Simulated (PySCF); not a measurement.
# Po(2+) (polonium, charge +2) across methods

[Xe] 4f14 5d10 6s2 6p2, high-spin 3P determinant. Calculation: PySCF 2.14, in aug-cc-pwCVTZ-DK3 (11s10p8d5f1g, 125 functions); scalar relativity by spin-free X2C-1e.

| method | E (hartree) | mean ε 6s α (eV) | mean ε 6s β (eV) | mean ε 6p α (eV) | Σ⟨r²⟩ (bohr²) | ⟨S²⟩ |
| --- | --- | --- | --- | --- | --- | --- |
| r2SCAN | -22194.66 | -35.034 | -33.098 | -22.259 | 52.20 | 2.003 |
| LDA | -22181.42 | -34.700 | -33.536 | -21.982 | 52.23 | 2.001 |
| PBE0 | -22194.45 | -36.189 | -34.071 | -23.078 | 52.26 | 2.002 |
| UHF | -22188.35792 | -40.472 | -35.900 | -25.997 | 52.67 | 2.007 |

**Question.** Estimate the same row for PBE.

**Answer.** E (hartree) = -22194.80; mean ε 6s α (eV) = -34.405; mean ε 6s β (eV) = -33.032; mean ε 6p α (eV) = -21.847; Σ⟨r²⟩ (bohr²) = 52.31; ⟨S²⟩ = 2.001.

Spin-orbit coupling is strong in this species (close to jj coupling), so the high-spin LS determinant is a model state, not a physical level.
